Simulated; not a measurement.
Someone proposes this structure and relaxes it. [Ga(Et)2]+, ligands placed rigidly round Ga1: bent 120.

```xyz
15

Ga    -0.0006     0.0010    -1.0832
C      1.8456     0.0010    -0.0173
C      2.4350    -1.4002    -0.0013
H      1.6143     0.3648     0.9904
H      2.4976     0.7174    -0.5301
H      2.6431    -1.7625    -1.0096
H      1.7789    -2.1078     0.5059
H      3.3806    -1.3785     0.5414
C     -1.8460     0.0010    -0.0177
C     -2.4347     1.4009     0.0303
H     -1.6131    -0.3855     0.9810
H     -2.4982    -0.7038    -0.5467
H     -2.6423     1.7881    -0.9688
H     -1.7792     2.0978     0.5544
H     -3.3808     1.3661     0.5713
```
Charge +1, spin multiplicity 1.

Task: Does this structure survive relaxation with B3LYP (VWN5)/def2-TZVP, restricted, and what comes out?

Result: After 12 energy evaluations the energy has fallen by 24.5 kcal/mol and the intended bonds are there, in a shape that is linear. The end point (C2): very flat minimum (lowest mode 7 cm⁻¹; its symmetry is not resolved).

Final distances Ga1–C2 1.953 Å, Ga1–C9 1.953 Å; angles at Ga1 180°.

Bonds are judged by distance (1.2 times the sum of covalent radii, 1.32 for bridging hydrogen, 1.5 where pieces are held stiffly; atoms across a flat four-ring of two O, N, S or halogen bridges, and doubly bridged s-block atoms, are not joined).
